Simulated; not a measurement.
The numbers below are computed, except where a source is named.
Cf53+, 45 electrons, occupied as [Kr] 4d9 (the NIST ground configuration).

Code: a radial shooting solver on a logarithmic mesh with Libxc functionals. Model: Dirac Kohn-Sham, PBE, spin-unpolarised, spherical densities, point nucleus; open shells fill j = l - 1/2 first.

Energy parts (Ry):
total: -62197.9125
kinetic: 80514.5460
electron-nucleus: -154677.5262
Hartree: 12818.3867
exchange-correlation: -853.3190

Orbitals (lengths in bohr, moments of r in powers of bohr; r(90%) holds 90 % of the orbital's charge):
1s1/2: occ. 2; eigenvalue (Ry) -10154.51; r(90%) 0.0231; <1/r> 139.0; <r> 0.01237
2s1/2: occ. 2; eigenvalue (Ry) -2103.880; r(90%) 0.0813; <1/r> 35.63; <r> 0.05106
2p1/2: occ. 2; eigenvalue (Ry) -2038.447; r(90%) 0.0700; <1/r> 35.45; <r> 0.04098
2p3/2: occ. 4; eigenvalue (Ry) -1650.819; r(90%) 0.0847; <1/r> 24.53; <r> 0.05208
3s1/2: occ. 2; eigenvalue (Ry) -685.6904; r(90%) 0.196; <1/r> 12.95; <r> 0.1325
3p1/2: occ. 2; eigenvalue (Ry) -656.7016; r(90%) 0.188; <1/r> 12.81; <r> 0.1240
3p3/2: occ. 4; eigenvalue (Ry) -564.1901; r(90%) 0.214; <1/r> 9.926; <r> 0.1431
3d3/2: occ. 4; eigenvalue (Ry) -520.7107; r(90%) 0.191; <1/r> 9.799; <r> 0.1229
3d5/2: occ. 6; eigenvalue (Ry) -502.6310; r(90%) 0.197; <1/r> 9.262; <r> 0.1284
4s1/2: occ. 2; eigenvalue (Ry) -305.1328; r(90%) 0.386; <1/r> 5.966; <r> 0.2712
4p1/2: occ. 2; eigenvalue (Ry) -292.0820; r(90%) 0.384; <1/r> 5.865; <r> 0.2666
4p3/2: occ. 4; eigenvalue (Ry) -262.5287; r(90%) 0.424; <1/r> 4.871; <r> 0.2962
4d3/2: occ. 4; eigenvalue (Ry) -242.9796; r(90%) 0.415; <1/r> 4.742; <r> 0.2839
4d5/2: occ. 5; eigenvalue (Ry) -237.2226; r(90%) 0.425; <1/r> 4.554; <r> 0.2917
5s1/2: occ. 0; eigenvalue (Ry) -170.5615; r(90%) 0.658; <1/r> 3.298; <r> 0.4738
5p1/2: occ. 0; eigenvalue (Ry) -164.3064; r(90%) 0.663; <1/r> 3.239; <r> 0.4744
5p3/2: occ. 0; eigenvalue (Ry) -151.9736; r(90%) 0.715; <1/r> 2.821; <r> 0.5134

The highest occupied level is 4d5/2 at -3227.6 eV. For comparison, the ionisation energy in NIST's Atomic Spectra Database is 3261 eV (theoretical). In exact Kohn-Sham theory the highest level is minus the ionisation energy, but local and semilocal functionals leave it too shallow, through self-interaction and a potential that decays too fast; potentials with the right tail come closer. Summed over all electrons, <r^2> = 1.965 bohr^2, which gives a Langevin (diamagnetic) susceptibility term of -1.56 x 10^-6 cm^3/mol.

Run on one thread of a shared host, so times are rough (Arm Neoverse N1): 0.16 s of CPU time, 0.17 s wall, 15 iterations on 2476 mesh points.

Beside tabulated values, note that spin-unpolarised runs miss the spin-polarisation part of the exchange energy of open shells.
